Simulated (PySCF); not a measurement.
Compound: Au(CO)Cl, CAuClO (singlet state).
Bonds: Au1–C2, Au1–Cl4, C2–O3.

Method: PBE0-D3(BJ)/def2-SVP geometry optimisation, gas phase, def2 core potentials past Kr (PySCF); density fitting, grid level 1; the optimiser is geomeTRIC in internal coordinates, started from a GFN2-xTB structure with every atom displaced at random (about 0.03 Å).

Step 0: E = -19287.7068 eV
```
atom  x, y, z in Å  |  force x, y, z in eV/Å
Au1     0.0477   -0.0628   -0.6455   -0.086   0.301  -0.969
C2     -0.0191   -0.0068    1.1723    0.131  -0.325  -0.988
O3     -0.0325   -0.0295    2.2831   -0.114   0.118   3.171
Cl4     0.0871    0.0087   -2.8403    0.068  -0.094  -1.214
```

Problem. Estimate the geometry and energy of step 1. (The exact step hangs on the optimiser's Hessian estimate; all steps are aligned on step 0, rigid shifts and turns removed.)

Solution. E = -19287.8627 eV, largest force 0.315 eV/Å
```
atom  x, y, z in Å  |  force x, y, z in eV/Å
Au1     0.0404   -0.0329   -0.6801   -0.057   0.117   0.061
C2     -0.0168   -0.0190    1.2298    0.078  -0.131  -0.275
O3     -0.0339   -0.0330    2.3603   -0.035   0.053   0.064
Cl4     0.0935   -0.0054   -2.9405    0.013  -0.038   0.151
```

The energy changes by -0.1559 eV. The first-order estimate −F·Δx gives -0.3588 eV and the mean of the old and new forces, exact on a quadratic surface, -0.1684 eV. The step makes an angle of 49° with the force vector and moves no atom by more than 0.101 Å.

The cost below is that of the whole optimisation. The run took 14 s of wall time on one thread, Intel Xeon Platinum 8488C (x86_64), no GPU, shared host with 96 logical CPUs at a one-minute load of 59, and the process peaked at 0.32 GiB of memory.
